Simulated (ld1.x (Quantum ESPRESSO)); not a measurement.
Scattering properties, TM potential for magnesium

```
Element                 : Mg (Z = 12)
Generator               : ld1.x (Quantum ESPRESSO) 7.5
Type                    : norm-conserving Troullier–Martins (Kleinman–Bylander form)
Functional              : PBE
Relativity              : scalar-relativistic
Frozen core             : [He] 2s2
Valence charge          : 8
Reference configuration : 2p6 3s1.75 3p0 (charge +0.25)
Partial waves           : 3s (bound): rc 2.65 bohr; 2p (bound): rc 0.80 bohr
Local potential         : the p channel
Core correction         : none
```

The phase is arctan(r·u′/u) with u = r·R(r), unwrapped; energies in Ry, scanned from -6 to 5 Ry. A pole is an energy at which the radial function vanishes at the test radius. The pseudo phase is shifted by a multiple of π to meet the all-electron one at the reference energy, and phase errors are pseudo minus all-electron; the curves can meet again beyond the range given. Levels narrower than the energy grid can be missing from the lists of poles.

For each channel, where are the poles, and over which energies does the pseudopotential scatter like the atom?

```csv
channel,radius (bohr),reference energy (Ry),"poles, all-electron","poles, pseudo",unbroken range about the reference energy with phases within 0.05 rad,phase error 1 Ry above the reference energy (rad)
s,2.88,-0.46,0.76,"0.71, 4.43",below 1.6,-0.009
p,2.88,-3.58,"-3.56, 1.45","-3.56, 1.47",below 3.5,+0.000
```

Note: ghost state, extra bound levels that the all-electron valence spectrum of the same l lacks: s at -228.7 eV. A true bound ghost makes a file unfit for plane-wave use.

Phases in the p channel:

| E (Ry) | all-electron | pseudo |
| --- | --- | --- |
| -6.00 | 1.423 | 1.423 |
| -5.74 | 1.419 | 1.419 |
| -5.48 | 1.415 | 1.415 |
| -5.22 | 1.411 | 1.411 |
| -4.96 | 1.406 | 1.406 |
| -4.70 | 1.401 | 1.401 |
| -4.44 | 1.395 | 1.395 |
| -4.18 | 1.388 | 1.388 |
| -3.92 | 1.379 | 1.379 |
| -3.66 | 1.357 | 1.357 |
| -3.40 | -1.766 | -1.766 |
| -3.14 | -1.780 | -1.780 |
| -2.88 | -1.792 | -1.792 |
| -2.62 | -1.806 | -1.806 |
| -2.36 | -1.822 | -1.822 |
| -2.10 | -1.841 | -1.841 |
| -1.84 | -1.865 | -1.865 |
| -1.58 | -1.896 | -1.896 |
| -1.32 | -1.938 | -1.937 |
| -1.06 | -1.997 | -1.997 |
| -0.80 | -2.091 | -2.090 |
| -0.54 | -2.257 | -2.255 |
| -0.28 | -2.603 | -2.596 |
| -0.02 | -3.314 | -3.300 |
| 0.24 | -4.012 | -4.001 |
| 0.50 | -4.349 | -4.343 |
| 0.76 | -4.514 | -4.510 |
| 1.02 | -4.611 | -4.607 |
| 1.28 | -4.677 | -4.674 |
| 1.54 | -4.728 | -4.725 |
| 1.80 | -4.772 | -4.768 |
| 2.06 | -4.813 | -4.809 |
| 2.32 | -4.856 | -4.851 |
| 2.58 | -4.906 | -4.898 |
| 2.84 | -4.970 | -4.958 |
| 3.10 | -5.062 | -5.043 |
| 3.36 | -5.218 | -5.182 |
| 3.62 | -5.538 | -5.454 |
| 3.88 | -6.236 | -6.059 |
| 4.14 | -6.992 | -6.865 |
| 4.40 | -7.353 | -7.295 |
| 4.66 | -7.522 | -7.491 |
| 4.92 | -7.617 | -7.597 |

The calculation behind this needed 0.9 s on one thread (processor not recorded).
